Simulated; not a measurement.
Basis sets compared for TiCp2Me(OMe) (C12H16OTi). The state is a singlet with charge 0. Geometry r2SCAN-D4/def2-SVP. The program on 2 threads of AMD EPYC 7R13 on a shared host and a share (18 GiB) of an NVIDIA H100 80GB HBM3; times are rough, and most runs start from earlier orbitals.

```xyz
30

Ti    0.1036    0.0495   -0.0488
C     0.7452   -0.8226    2.0977
C    -0.2925   -1.6515    1.6155
C    -1.4786   -0.8711    1.5397
C    -1.1703    0.4373    1.9730
C     0.2074    0.4812    2.2982
H     1.7766   -1.1240    2.2770
H    -0.2029   -2.7038    1.3499
H    -2.4443   -1.2147    1.1685
H    -1.8529    1.2877    1.9904
H     0.7450    1.3526    2.6703
C     1.3002    1.0213   -1.9016
C     1.9310   -0.2162   -1.6248
C     2.5223   -0.1323   -0.3384
C     2.2502    1.1594    0.1805
C     1.4883    1.8695   -0.7829
H     0.6989    1.2509   -2.7802
H     1.9660   -1.0800   -2.2861
H     3.0805   -0.9251    0.1597
H     2.5746    1.5412    1.1479
H     1.0809    2.8743   -0.6665
C    -0.3978   -1.7056   -1.2186
H    -0.4275   -1.3971   -2.2761
H    -1.4070   -2.0433   -0.9297
H     0.2924   -2.5601   -1.1213
O    -1.2738    0.9665   -0.8114
C    -2.6518    1.0265   -0.8956
H    -3.0404    0.2120   -1.5395
H    -2.9759    1.9877   -1.3400
H    -3.1476    0.9300    0.0932
```

Single mean-field runs in def2-TZVP are fitted with def2-universal-jkfit. The restricted singlet is unstable towards broken spin symmetry in Hartree–Fock (as tested in another run); at PBE-D4/def2-SVP, PBE0-D4/def2-SVP, PBE0-D4/def2-TZVP this wasn't settled.

Binding counts from free atoms (Ti triplet, C triplet, H doublet, O triplet) in the same basis, without a counterpoise term.

| level | functions | energy (Eh) | HOMO (eV) | LUMO (eV) | binding per atom (eV) | wall time |
| --- | --- | --- | --- | --- | --- | --- |
| PBE-D4/def2-SVP | 293 | -1390.2927 | -5.11 | -2.10 | 4.89 | 8 s |
| PBE0-D4/def2-SVP | 293 | -1390.3556 | -6.17 | -1.07 | 4.78 | 7 s |

Task: Estimate the rows for PBE-D4/def2-TZVP (with forces), PBE0-D4/def2-TZVP.

Result: 
```
                         level  functions  energy (Eh)  HOMO (eV)  LUMO (eV)  binding per atom (eV)  wall time
PBE-D4/def2-TZVP (with forces)        544   -1390.9843      -5.19      -2.19                      –        9 s
             PBE0-D4/def2-TZVP        544   -1391.0400      -6.19      -1.12                   4.71        6 s
```
